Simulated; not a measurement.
Program: an electronic-structure code. Geometries: PBE0-D4/def2-TZVP. ΔE: electronic, gas phase. CBS: MP2 limit from def2 TZ/QZ plus the TZ coupled-cluster correction, frozen cores. This one scheme is used for every species. Functionals use def2-TZVPP. HSE06 is defined as in plane-wave codes.

Consider the formal exchange of groups at a C–Si bond: `F[SiH2]C#C[SiH2]Cl` + `[SiH3]Cl` → `Cl[SiH2]C#C[SiH2]Cl` + `F[SiH3]`.

`F[SiH2]C#C[SiH2]Cl`:

Cartesian coordinates in Å:
```
F 1.645 1.383 -2.572
Si 1.972 0.973 -1.066
C 0.475 0.254 -0.316
C -0.505 -0.229 0.213
Si -1.988 -0.952 0.985
Cl -1.554 -1.460 2.920
H 2.360 2.191 -0.324
H 3.051 -0.036 -1.080
H -3.076 0.049 0.991
H -2.380 -2.173 0.251
```

`[SiH3]Cl`:

Cartesian coordinates in Å:
```
Si -0.038 -0.012 0.122
Cl 0.575 0.181 -1.828
H -0.614 -1.365 0.302
H -1.059 1.024 0.399
H 1.136 0.171 1.005
```

`Cl[SiH2]C#C[SiH2]Cl`:

Cartesian coordinates in Å:
```
Cl -2.981 -2.103 -0.247
Si -1.893 -0.744 -1.325
C -0.475 -0.189 -0.327
C 0.474 0.190 0.328
Si 1.892 0.745 1.326
Cl 2.996 2.082 0.236
H -2.758 0.413 -1.637
H -1.402 -1.400 -2.555
H 2.746 -0.415 1.655
H 1.401 1.420 2.545
```

`F[SiH3]`:

Z-matrix (Å, degrees):
```
Si
F 1 1.600
H 1 1.482 2 108.3
H 1 1.482 2 108.3 3 -120.0
H 1 1.482 2 108.3 3 120.0
```

```tsv
level	ΔE (eV)
r2SCAN0-D4	0.04
ωB97M-V	0.04
BLYP	0.05
HSE06	0.05
RPA@PBE/def2-TZVPP	0.03
SCS-MP2/def2-TZVPP	0.02
CCSD(T)/def2-TZVPP	0.03
HF/def2-QZVPP	0.06
```

**Question.** What does CCSD(T)/CBS give? (An estimate is asked.)

**Answer.** The calculation gave: +0.03 eV. The listed levels differ from it by 0.01, 0.01, 0.02, 0.02, 0.00, -0.01, 0.00, 0.03 eV.

Largest T1 diagnostic among the species: 0.012.

Leaving LDA and LC-ωPBE aside and taking each functional with its dispersion term where it has one, the values, not all of them listed here, spread over 0.01 eV, from BLYP-D4 to r2SCAN0-D4.

CCSD(T)/CBS has its own doubt, a few kJ/mol and more with outer-core shells, so smaller differences from it don't rank the levels.

Wall times of runs on species here (5 to 10 atoms): BLYP-D4/def2-TZVPP single point (4 runs), 0.55 to 3.2 s each on 2 to 4 threads; r2SCAN0-D4/def2-TZVPP single point (4 runs), 1.2 to 9 s each on 2 to 4 threads; wB97M-V/def2-TZVPP single point (4 runs), 2.7 to 19 s each on 2 to 4 threads; CCSD(T)/def2-QZVPP single point (2 runs), 13 to 24 s each on 2 threads; MP2/def2-QZVPP single point (2 runs), 32 s each on 4 threads; PBE0-D4/def2-TZVP vibrational analysis (4 runs), 7.5 s to 4 min each on 2 to 4 threads. The processor was Intel Xeon Platinum 8259CL (where recorded). Some hosts were shared, and the program was a development build.
